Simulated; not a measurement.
Neutral roentgenium, 111 electrons, occupied as [Rn] 5f14 6d10 7s(up 0.75, down 0.25) (fractional occupations, a model configuration). Calculated with a radial shooting solver on a logarithmic mesh with Libxc functionals: scalar-relativistic Kohn-Sham, r2SCAN, spin-polarised, spherical densities, finite nucleus; meta-GGA in the generalised Kohn-Sham scheme; Fermi nuclear charge, rms radius 6.05 fm (estimated from 0.836 A^(1/3) + 0.57 fm).

Normalised radial functions P(r) = r R(r), r in bohr:

r	5f down	6d up	6d down
0.002146	0.0000	0.0002	0.0002
0.00344	0.0000	0.0006	0.0006
0.005471	0.0001	0.0020	0.0020
0.008772	0.0003	0.0063	0.0063
0.01395	0.0018	0.0188	0.0190
0.02237	0.0088	0.0518	0.0523
0.03557	0.0377	0.1171	0.1182
0.05703	0.1400	0.1928	0.1946
0.0907	0.3885	0.1469	0.1483
0.1454	0.7088	-0.1328	-0.1340
0.2313	0.5479	-0.2429	-0.2451
0.3708	-0.4990	0.2311	0.2333
0.5897	-1.2985	0.2972	0.2998
0.9453	-0.9056	-0.4760	-0.4808
1.503	-0.2737	-0.8212	-0.8258
2.41	-0.0333	-0.5284	-0.5236
3.834	-0.0013	-0.1894	-0.1860
6.146	0.0000	-0.0330	-0.0330

5f down: eigenvalue -63.984 eV, 1 radial node at r = 0.306 bohr, <r> = 0.730 bohr, 90 % of the charge inside 1.10 bohr. 6d up: eigenvalue -6.670 eV, 3 radial nodes at r = 0.120, 0.306, 0.723 bohr, <r> = 1.85 bohr, 90 % of the charge inside 2.87 bohr. 6d down: eigenvalue -6.407 eV, 3 radial nodes at r = 0.120, 0.306, 0.723 bohr, <r> = 1.84 bohr, 90 % of the charge inside 2.85 bohr.

The calculation behind this took 0.58 s of wall time on one thread (processor not recorded).
